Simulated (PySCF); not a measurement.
C4H7BO, SMILES CB1CC=CO1. Heavy atoms are numbered as in [CH3:1][B:2]1[CH2:3][CH:4]=[CH:5][O:6]1. Hydrogens are named by the atom that carries them.

Geometry optimised at PBE0-D3(BJ)/def2-SVP. This is a generated structure with no PubChem entry under its InChIKey; it may be hypothetical. Other conformers were not sampled.

Level of theory: PBE/def2-TZVP (PySCF).

Atomic charges (e), one atom of each kind:

| atom | meta-Löwdin | Löwdin |
|---|---|---|
| C1 (CH3) | -0.47 | -0.26 |
| B2 | 0.32 | -0.65 |
| C3 (CH2) | -0.35 | (withheld) |
| C4 (CH) | -0.18 | -0.18 |
| C5 (CH) | 0.05 | -0.21 |
| O6 | -0.30 | (withheld) |
| H on C1 | 0.14 | 0.16 |
| H on C3 | 0.14 | (withheld) |
| H on C4 | 0.13 | (withheld) |
| H on C5 | 0.13 | (withheld) |

### Question
Some entries are withheld; supply them. (An estimate is asked for; the answer gives what the named calculation found.)

### Answer

- C3 (CH2), Löwdin: -0.19
- O6, Löwdin: 0.42
- H on C3, Löwdin: 0.17
- H on C4, Löwdin: 0.14
- H on C5, Löwdin: 0.13

### Question
Give the Mayer and Wiberg (Löwdin basis) orders of the bonds. (Estimate from the structure and the level; the computed values follow.)

### Answer

```json
[
 {"bond": "C1–B2", "Mayer": "1.06", "Wiberg": "1.33"},
 {"bond": "B2–C3", "Mayer": "1.06", "Wiberg": "1.16"},
 {"bond": "C3–C4", "Mayer": "1.03", "Wiberg": "1.20"},
 {"bond": "C4–C5", "Mayer": "1.84", "Wiberg": "1.99"},
 {"bond": "B2–O6", "Mayer": "1.27", "Wiberg": "1.73"},
 {"bond": "C5–O6", "Mayer": "1.04", "Wiberg": "1.43"}
]
```
